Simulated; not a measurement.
Reactions of CH$_{5}$F$_{2}$NSi$_{2}$ (`N=C(F)[SiH](F)[SiH3]`).

Computed with an electronic-structure code on PBE0-D4/def2-TZVP structures; ΔE is electronic, products minus reactants. CCSD(T)/CBS is the MP2 limit (def2-TZVPP, def2-QZVPP) plus CCSD(T) − MP2 in def2-TZVPP, frozen cores. This one scheme is used for every species. DFT in def2-TZVPP. Each species was taken in one conformer, which may not be the lowest.

```json
{"reaction": "`N=C(F)[SiH](F)[SiH3]` + `CO[SiH3]` → `F[SiH]([SiH3])O[SiH3]` + `CC(=N)F`", "B2PLYP (kJ/mol)": "-208", "ωB97M-V (kJ/mol)": "-207", "CCSD(T)/def2-SVP (kJ/mol)": "-191", "PBE0-D4 (kJ/mol)": "-204", "CCSD(T)/CBS(def2) (kJ/mol)": "-211"}
{"reaction": "`N=C(F)[SiH](F)[SiH3]` + H₂S → `F[SiH]([SiH3])S` + `N=CF`", "B2PLYP (kJ/mol)": "-69", "ωB97M-V (kJ/mol)": "-68", "CCSD(T)/def2-SVP (kJ/mol)": "-59", "PBE0-D4 (kJ/mol)": "-74", "CCSD(T)/CBS(def2) (kJ/mol)": "-69"}
{"reaction": "`N=C(F)[SiH](F)[SiH3]` + H₂O → `O[SiH](F)[SiH3]` + `N=CF`", "B2PLYP (kJ/mol)": "-114", "ωB97M-V (kJ/mol)": "-109", "CCSD(T)/def2-SVP (kJ/mol)": "-102", "PBE0-D4 (kJ/mol)": "-104", "CCSD(T)/CBS(def2) (kJ/mol)": "-106"}
{"reaction": "`N=C(F)[SiH](F)[SiH3]` + `[SiH3]P` → `F[SiH]([SiH3])P` + `N=C(F)[SiH3]`", "B2PLYP (kJ/mol)": "6", "ωB97M-V (kJ/mol)": "7", "CCSD(T)/def2-SVP (kJ/mol)": "16", "PBE0-D4 (kJ/mol)": "5", "CCSD(T)/CBS(def2) (kJ/mol)": "5"}
{"reaction": "`N=C(F)[SiH](F)[SiH3]` + H–F → `N=C(F)F` + `F[SiH2][SiH3]`", "B2PLYP (kJ/mol)": "41", "ωB97M-V (kJ/mol)": "41", "CCSD(T)/def2-SVP (kJ/mol)": "21", "PBE0-D4 (kJ/mol)": "39", "CCSD(T)/CBS(def2) (kJ/mol)": "57"}
{"reaction": "`N=C(F)[SiH](F)[SiH3]` + `[AlH2][O]C=S` → `F[SiH]([SiH3])OC=S` + `N=[C](F)[AlH2]`", "B2PLYP (kJ/mol)": "46", "ωB97M-V (kJ/mol)": "44", "CCSD(T)/def2-SVP (kJ/mol)": "60", "PBE0-D4 (kJ/mol)": "45", "CCSD(T)/CBS(def2) (kJ/mol)": "43"}
{"reaction": "`N=C(F)[SiH](F)[SiH3]` + CH₃OH → `CO[SiH](F)[SiH3]` + `N=CF`", "B2PLYP (kJ/mol)": "-116", "ωB97M-V (kJ/mol)": "-112", "CCSD(T)/def2-SVP (kJ/mol)": "-105", "PBE0-D4 (kJ/mol)": "-106", "CCSD(T)/CBS(def2) (kJ/mol)": "-112"}
{"reaction": "`N=C(F)[SiH](F)[SiH3]` + HCl → `N=C(F)Cl` + `F[SiH2][SiH3]`", "B2PLYP (kJ/mol)": "53", "ωB97M-V (kJ/mol)": "56", "CCSD(T)/def2-SVP (kJ/mol)": "54", "PBE0-D4 (kJ/mol)": "50", "CCSD(T)/CBS(def2) (kJ/mol)": "61"}
```

Largest T1 diagnostic: 0.018, for `[AlH2][O]C=S`.

Wall times of runs on species here (2 to 12 atoms): CCSD(T)/def2-SVP single point (22 runs), 0.1 to 10 s each on 2 to 4 threads; B97M-V/def2-TZVPP single point (22 runs), 0.45 to 21 s each on 2 to 4 threads; CCSD(T)/def2-QZVPP single point (7 runs), 0.75 s to 5.7 min each on 2 threads, plus one NVIDIA H100 GPU for one of the runs; MP2/def2-QZVPP single point (15 runs), 5.5 to 41 s each on 2 to 4 threads; PBE0-D4/def2-TZVP relaxation (22 runs), 0.6 s to 7.6 min each on 2 to 4 threads; PBE0-D4/def2-TZVP vibrational analysis (22 runs), 0.8 s to 5 min each on 2 to 4 threads. They ran on various AMD EPYC, Arm Neoverse and Intel Xeon processors (where recorded). Some hosts and some GPUs were shared with other jobs. The program was a development build.
